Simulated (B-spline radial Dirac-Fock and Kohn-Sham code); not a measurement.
X-ray scattering factor of Nd

System: neutral neodymium, [Xe] 4f2 5d2 6s2 (an excited configuration).

Method: relativistic Hartree-Fock (Dirac-Fock) wave functions, averaged over the configuration. Computed with a radial atomic solver. f₀ is the Fourier transform of the spherical electron density, S the Waller-Hartree incoherent function, and s = sin θ/λ. The electron scattering factor follows from the Mott-Bethe formula f_e = 0.023934 Å⁻¹·(Z − f₀)/s².

| s (Å⁻¹) | f₀ | S | f_e (Å) |
| --- | --- | --- | --- |
| 0 | 60.000 | 0.000 | – |
| 0.05 | 58.436 | 2.054 | 14.978 |
| 0.1 | 55.050 | 5.100 | 11.848 |
| 0.15 | 51.426 | 7.771 | 9.120 |
| 0.2 | 47.963 | 10.343 | 7.203 |
| 0.25 | 44.696 | 12.745 | 5.861 |
| 0.3 | 41.682 | 15.003 | 4.871 |
| 0.35 | 38.965 | 17.115 | 4.110 |
| 0.4 | 36.541 | 19.036 | 3.509 |
| 0.45 | 34.374 | 20.740 | 3.029 |
| 0.5 | 32.413 | 22.249 | 2.641 |
| 0.6 | 28.955 | 24.886 | 2.064 |
| 0.7 | 25.974 | 27.262 | 1.662 |
| 0.8 | 23.426 | 29.490 | 1.368 |
| 0.9 | 21.303 | 31.584 | 1.143 |
| 1 | 19.575 | 33.537 | 0.968 |
| 1.1 | 18.175 | 35.333 | 0.827 |
| 1.2 | 17.021 | 36.958 | 0.714 |
| 1.4 | 15.145 | 39.690 | 0.548 |
| 1.6 | 13.510 | 41.840 | 0.435 |
| 1.8 | 11.959 | 43.592 | 0.355 |
| 2 | 10.501 | 45.084 | 0.296 |
| 2.5 | 7.618 | 48.090 | 0.201 |
| 3 | 5.959 | 50.368 | 0.144 |
| 3.5 | 5.081 | 52.132 | 0.107 |
| 4 | 4.511 | 53.522 | 0.083 |
| 5 | 3.543 | 55.518 | 0.054 |
| 6 | 2.689 | 56.785 | 0.038 |

f₀ starts at the number of electrons, 60, and has fallen to half at s ≈ 0.57 Å⁻¹. The sum of ⟨r²⟩ over the electrons is 93.77 bohr². It fixes the forward electron scattering factor, f_e(0) = (a₀/3)Σ⟨r²⟩ = 16.541 Å.
